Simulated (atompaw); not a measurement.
# PBE PAW (atompaw) dataset for potassium, scalar-relativistic all-electron reference.

* Element: potassium
* Generator: atompaw 4.2.0.5
* Type: PAW
* Functional: PBE
* Relativity: scalar-relativistic
* Frozen core: [Ar]
* Valence charge: 1
* Reference configuration: 4s1 4p0
* Partial waves: 4s (bound): rc 3.00 bohr; 4s channel at 0.2 Ry: rc 3.00 bohr; 4p (bound, empty): rc 3.00 bohr; 4p channel at 0.25 Ry: rc 3.00 bohr; 3d channel at 0.45 Ry: rc 3.00 bohr; 3d channel at 3.05 Ry: rc 3.00 bohr
* Local potential: vpsmatchnc scheme with l = 3 at 1 Ry, radius 2.85 bohr
* Core correction: smooth core density matched at 2.65 bohr
* Augmentation charge: sinc compensation charge, radius 2.35 bohr; PAW radius 3.00 bohr; waves and projectors: custom rrkj vanderbiltortho

All-electron outer shells of the reference configuration (PBE, scalar-relativistic, ld1.x):

```json
{"shell": "3s", "level (eV)": "-35.34", "outermost node (bohr)": "0.48", "outermost maximum (bohr)": "1.08"}
{"shell": "3p", "level (eV)": "-18.81", "outermost node (bohr)": "0.45", "outermost maximum (bohr)": "1.15"}
{"shell": "4s", "level (eV)": "-2.32", "outermost node (bohr)": "1.59", "outermost maximum (bohr)": "4.18"}
{"shell": "4p", "level (eV)": "-0.80", "outermost node (bohr)": "1.88", "outermost maximum (bohr)": "5.71"}
```

Q: Does the generator finish with these settings?

A: No. atompaw 4.2.0.5 stopped with "atompaw: The overlap operator has at least one negative eigenvalue!": the overlap operator built from these waves and projectors is not positive definite.

Run time: the atompaw run behind this lasted 2.7 s of wall time on one thread (processor not recorded).
